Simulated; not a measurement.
Results of a calculation; reference values are marked as such.
The mendelevium ion Md4+, 97 electrons, occupied as [Rn] 5f10.5 7s0.5 (fractional occupations, a model configuration).

Level of theory: Dirac Kohn-Sham, LDA (Slater exchange, Perdew-Wang correlation), spin-unpolarised, spherical densities, point nucleus; open shells fill j = l - 1/2 first (a radial shooting solver on a logarithmic mesh with Libxc functionals).

Energy parts (eV):
total: -975173.32
kinetic: 1274604.55
electron-nucleus: -2588332.40
Hartree: 353605.53
exchange-correlation: -15051.00

Orbitals (lengths in bohr, moments of r in powers of bohr):
| orbital | occ. | eigenvalue (eV) | <r^2> | <r> |
|---|---|---|---|---|
| 1s1/2 | 2 | -146189.5 | 0.0001979 | 0.01178 |
| 2s1/2 | 2 | -28364.66 | 0.002870 | 0.04855 |
| 2p1/2 | 2 | -27419.65 | 0.001934 | 0.03876 |
| 2p3/2 | 4 | -21256.17 | 0.003090 | 0.05032 |
| 3s1/2 | 2 | -7402.555 | 0.01869 | 0.1272 |
| 3p1/2 | 2 | -6975.795 | 0.01663 | 0.1188 |
| 3p3/2 | 4 | -5521.031 | 0.02266 | 0.1395 |
| 3d3/2 | 4 | -4876.106 | 0.01679 | 0.1196 |
| 3d5/2 | 6 | -4599.276 | 0.01836 | 0.1255 |
| 4s1/2 | 2 | -2020.862 | 0.08513 | 0.2743 |
| 4p1/2 | 2 | -1824.193 | 0.08396 | 0.2712 |
| 4p3/2 | 4 | -1427.163 | 0.1096 | 0.3106 |
| 4d3/2 | 4 | -1124.324 | 0.1064 | 0.3039 |
| 4d5/2 | 6 | -1054.414 | 0.1141 | 0.3150 |
| 4f5/2 | 6 | -654.9817 | 0.1025 | 0.2971 |
| 4f7/2 | 8 | -635.4356 | 0.1061 | 0.3024 |
| 5s1/2 | 2 | -507.1285 | 0.3449 | 0.5551 |
| 5p1/2 | 2 | -425.5976 | 0.3669 | 0.5713 |
| 5p3/2 | 4 | -320.9110 | 0.4791 | 0.6532 |
| 5d3/2 | 4 | -203.4124 | 0.5729 | 0.7104 |
| 5d5/2 | 6 | -187.9175 | 0.6178 | 0.7377 |
| 6s1/2 | 2 | -111.0053 | 1.591 | 1.195 |
| 6p1/2 | 2 | -85.5234 | 1.916 | 1.308 |
| 6p3/2 | 4 | -67.1420 | 2.629 | 1.533 |
| 5f5/2 | 6 | -57.4908 | 1.133 | 0.9767 |
| 5f7/2 | 4.5 | -55.0433 | 1.194 | 1.002 |
| 6d3/2 | 0 | -38.4241 | 4.500 | 1.998 |
| 6d5/2 | 0 | -36.7946 | 4.867 | 2.079 |
| 7s1/2 | 0.5 | -36.1755 | 7.698 | 2.637 |
| 7p1/2 | 0 | -29.4316 | 9.773 | 2.969 |
| 7p3/2 | 0 | -25.7005 | 12.40 | 3.344 |

The highest occupied level is 7s1/2 at -36.175 eV. The configuration is held as typed, so some empty levels lie below it. Summed over all electrons, <r^2> = 46.60 bohr^2, which gives a Langevin (diamagnetic) susceptibility term of -36.9 x 10^-6 cm^3/mol.

Run time: the calculation behind this took 0.27 s on one thread (processor not recorded).
